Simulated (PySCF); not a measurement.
The aim was a calculation of C4H6 (SMILES C1[C@H]2C[C@@H]12), singlet, geometry from GFN2-xTB with PySCF with MP2/6-31G.

Input for PySCF:
```python
from pyscf import gto, scf, mp

mol = gto.Mole()
mol.atom = '''
    C    -0.00784167    1.11611200    0.31081817
    C     0.00437126   -1.10877415    0.33611934
    C     0.74234133    0.00016550   -0.34377631
    C    -0.73861092   -0.00805308   -0.35162749
    H    -0.01393707    1.17992953    1.39377732
    H    -0.01059335    2.08133280   -0.18052822
    H    -0.00115845   -1.14801157    1.42025042
    H     0.01227604   -2.08489068   -0.13315037
    H     1.50009494   -0.00423893   -1.09685445
    H    -1.48824206   -0.02082279   -1.11269693
'''
mol.basis = '6-31g'
mol.verbose = 4
mol.build()

mf = scf.RHF(mol)
mf.max_cycles = 200
mf.conv_tol = 1e-2
mf.kernel()

pt = mp.MP2(mf)
pt.kernel()
print('E(MP2) = %.10f' % pt.e_tot)
```

The log (banner, timings and long lists left out):

```
PySCF version 2.14.0

[INPUT] verbose = 4
[INPUT] num. atoms = 10
[INPUT] num. electrons = 30
[INPUT] charge = 0
[INPUT] spin (= nelec alpha-beta = 2S) = 0
[INPUT] symmetry False subgroup None
[INPUT] Mole.unit = angstrom
[INPUT] Symbol           X                Y                Z      unit          X                Y                Z       unit  Magmom
[INPUT]  1 C     -0.007841670000   1.116112000000   0.310818170000 AA   -0.014818608659   2.109146004341   0.587361215839 Bohr   0.0
[INPUT]  2 C      0.004371260000  -1.108774150000   0.336119340000 AA    0.008260484219  -2.095279477497   0.635173497770 Bohr   0.0
[INPUT]  3 C      0.742341330000   0.000165500000  -0.343776310000 AA    1.402821804645   0.000312749674  -0.649643074014 Bohr   0.0
[INPUT]  4 C     -0.738610920000  -0.008053080000  -0.351627490000 AA   -1.395772351413  -0.015218115659  -0.664479653968 Bohr   0.0
[INPUT]  5 H     -0.013937070000   1.179929530000   1.393777320000 AA   -0.026337245279   2.229743657987   2.633857413430 Bohr   0.0
[INPUT]  6 H     -0.010593350000   2.081332800000  -0.180528220000 AA   -0.020018530242   3.933148966074  -0.341148893555 Bohr   0.0
[INPUT]  7 H     -0.001158450000  -1.148011570000   1.420250420000 AA   -0.002189153229  -2.169427455132   2.683884322099 Bohr   0.0
[INPUT]  8 H      0.012276040000  -2.084890680000  -0.133150370000 AA    0.023198353494  -3.939872384858  -0.251617732685 Bohr   0.0
[INPUT]  9 H      1.500094940000  -0.004238930000  -1.096854450000 AA    2.834768597446  -0.008010416761  -2.072754509010 Bohr   0.0
[INPUT] 10 H     -1.488242060000  -0.020822790000  -1.112696930000 AA   -2.812369900459  -0.039349370249  -2.102692457344 Bohr   0.0

nuclear repulsion = 116.891230655797
number of shells = 32
number of NR pGTOs = 112
number of NR cGTOs = 48
basis = 6-31g
ecp = {}

******** <class 'pyscf.scf.hf.RHF'> ********
method = RHF
initial guess = minao
damping factor = 0
level_shift factor = 0
DIIS = <class 'pyscf.scf.diis.CDIIS'>
diis_start_cycle = 1
diis_space = 8
diis_damp = 0
SCF conv_tol = 0.01
SCF conv_tol_grad = None
SCF max_cycles = 50
direct_scf = True
direct_scf_tol = 1e-13
<class 'pyscf.scf.hf.RHF'> does not have attributes  max_cycles
Set gradient conv threshold to 0.1
Initial guess from minao.
init E= -156.184232823971
  HOMO = -0.224113159072666  LUMO = 0.174226607190651  gap/eV = 10.83938
cycle= 1 E= -154.755027007043  delta_E= 1.43  |g|= 0.288  |ddm|= 2.86
  HOMO = -0.38058625531716  LUMO = 0.242814125453159  gap/eV = 16.96359
cycle= 2 E= -154.786750160451  delta_E= -0.0317  |g|= 0.0868  |ddm|= 0.485
  HOMO = -0.347539145172308  LUMO = 0.261060884516473  gap/eV = 16.56085
cycle= 3 E= -154.789109653869  delta_E= -0.00236  |g|= 0.0297  |ddm|= 0.126
  HOMO = -0.363081292001576  LUMO = 0.256650170928352  gap/eV = 16.86375
Extra cycle  E= -154.789376761969  delta_E= -0.000267  |g|= 0.0134  |ddm|= 0.0598
converged SCF energy = -154.789376761969

******** <class 'pyscf.mp.mp2.RMP2'> ********
nocc = 15, nmo = 48
E(RMP2) = -155.150973829885  E_corr = -0.361597067915818
E(SCS-RMP2) = -155.152076705696  E_corr = -0.362699943726955
E_corr(same-spin) = -0.0821729281984915
E_corr(oppo-spin) = -0.279424139717326
E(MP2) = -155.1509738299
```

Find the mistake and give the fix.

mf.max_cycles is no attribute (max_cycle is), and conv_tol is loose. The run ends without an error, but with the wrong result: -155.15097 Eh against -155.15072 Eh for the correct input (-0.160 kcal/mol). Signs: MP2 correlation energy -0.3616 Eh in place of -0.3613 Eh. Mend: drop both lines.
```diff
 mf = scf.RHF(mol)
-mf.max_cycles = 200
-mf.conv_tol = 1e-2
 mf.kernel()
```
